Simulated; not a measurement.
Reaction (substitution at a C–C bond): `BC(C)C` + `C=C=N` → `BC(C)N=C=C` + CH₄

Calculated with an electronic-structure code (gas phase, PBE0-D4/def2-TZVP geometries, no zero-point term in ΔE). CBS: MP2 limit from def2 TZ/QZ plus the TZ coupled-cluster correction, frozen cores. This one scheme is used for every species. DFT in def2-TZVPP. Each species was taken in one conformer, which may not be the lowest.

**Question.** Is it downhill or uphill in electronic energy at CCSD(T)/CBS, and by how much? (Estimate.)

**Answer.** The calculation gave: Uphill: ΔE = +0.8 kcal/mol.

**Question.** What do these levels give: r2SCAN-D4, PBE, PBE0, CCSD(T)/def2-TZVPP, HF/def2-QZVPP, MP2/def2-QZVPP? (Estimate.)

**Answer.** The calculation gave: r2SCAN-D4 0.4, PBE 0.7, PBE0 1.3, CCSD(T)/def2-TZVPP 0.7, HF/def2-QZVPP 0.7, MP2/def2-QZVPP -0.1 kcal/mol.

Largest T1 diagnostic among the species: 0.015.

Wall-clock times of runs on species here: CCSD(T)/def2-TZVPP single point (4 runs), 0.55 s to 14 min each. They ran on 2 to 4 threads of Arm Neoverse V2 (where recorded). Some shared hosts; development build.
